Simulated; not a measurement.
Reaction (ligand exchange at the Al–C bond): `C[CH2][Al]([CH3])[OH]` + NH₃ → `C[CH2][Al]([NH2])[OH]` + CH₄

Calculated with an electronic-structure code (gas phase, PBE0-D4/def2-TZVP geometries, no zero-point term in ΔE). CCSD(T)/CBS adds triple-zeta CCSD(T) − MP2 to the extrapolated MP2 energy (def2 sets, frozen cores). This one scheme is used for every species. DFT in def2-TZVPP. One conformer a species, not always the lowest.

(1) Is it downhill or uphill in electronic energy at CCSD(T)/CBS, and by how much? (Best estimate.)

(2) What do these levels give: LDA (SPW92), PBE-D4, revPBE-D4, BLYP-D4, B97M-V, CAM-B3LYP-D4, ωB97X-V, PBE-QIDH, r2SCAN, PBE0, HF/def2-TZVPP, SCS-MP2/def2-TZVPP? (Estimate.)

Largest T1 diagnostic among the species: 0.011.

Answers

(1) The calculation gave: Downhill: ΔE = -97.1 kJ/mol.

(2) Computed: LDA (SPW92) -91.8, PBE-D4 -89.5, revPBE-D4 -89.9, BLYP-D4 -97.7, B97M-V -96.7, CAM-B3LYP-D4 -101.2, ωB97X-V -96.2, PBE-QIDH -96.0, r2SCAN -97.9, PBE0 -92.0, HF/def2-TZVPP -106.5, SCS-MP2/def2-TZVPP -100.9 kJ/mol.

In def2-TZVPP, CCSD(T) changes the Hartree–Fock value by +9.4 kJ/mol (the triples alone add +1.4 kJ/mol) and MP2 changes it by +7.2 kJ/mol. Leaving LDA and LC-ωPBE aside and taking each functional with its dispersion term where it has one, the values, not all of them listed here, spread over 13.0 kJ/mol, from BHLYP-D4 to PBE-D4. From BLYP to BHLYP (50 % exact exchange), in def2-TZVPP and without D4, ΔE moves by −5.6 kJ/mol.

Wall-clock times of runs on species here (4 to 14 atoms): LC-wPBE/def2-TZVPP single point, 0.75 s on 2 threads; PBE0-D4/def2-TZVP vibrational analysis (4 runs), 1.7 s to 2.5 min each on 2 to 4 threads. They ran on AMD EPYC 7R13 or Arm Neoverse V2 (where recorded). Some hosts were shared, so the times are rough. The program was a development build.
